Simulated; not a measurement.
Calculated with an electronic-structure code (gas phase, PBE0-D4/def2-TZVP geometries, no zero-point term in ΔE). CCSD(T)/CBS is the MP2 limit (def2-TZVPP, def2-QZVPP) plus CCSD(T) − MP2 in def2-TZVPP, frozen cores. DFT in def2-TZVPP. B3LYP here is the variant with VWN-RPA as its local correlation; programs differ in this. One conformer a species, not always the lowest.

Reaction (formal exchange of groups at the Al–C bond): `[NH2][AlH][CH]=S` + `CC([SiH3])C=N` → `C[CH]([SiH3])[AlH][NH2]` + `N=CC=S`

| level | ΔE (kJ/mol) |
| --- | --- |
| PBE | -14.7 |
| B3LYP | -8.2 |
| MP2/def2-TZVPP | -11.0 |
| SCS-MP2/def2-QZVPP | -6.2 |

**Question.** What does CCSD(T)/CBS give? (Estimate.)

**Answer.** Computed: -6.5 kJ/mol. The listed levels differ from it by -8.2, -1.7, -4.5, 0.3 kJ/mol.

Largest T1 diagnostic among the species: 0.015.

In def2-TZVPP, CCSD(T) changes the Hartree–Fock value by −13.7 kJ/mol (the triples alone add −3.4 kJ/mol) and MP2 changes it by −16.6 kJ/mol.

CCSD(T)/CBS has its own doubt, a few kJ/mol and more with outer-core shells, so smaller differences from it don't rank the levels.

Wall-clock times of runs on species here (7 to 15 atoms): PBE0-D4/def2-TZVPP single point (4 runs), 1.9 to 4.1 s each; CCSD(T)/def2-TZVPP single point (4 runs), 23 s to 15 min each. They ran on 2 to 4 threads of various Arm Neoverse and Intel Xeon processors. The hosts were shared, and the program was a development build.
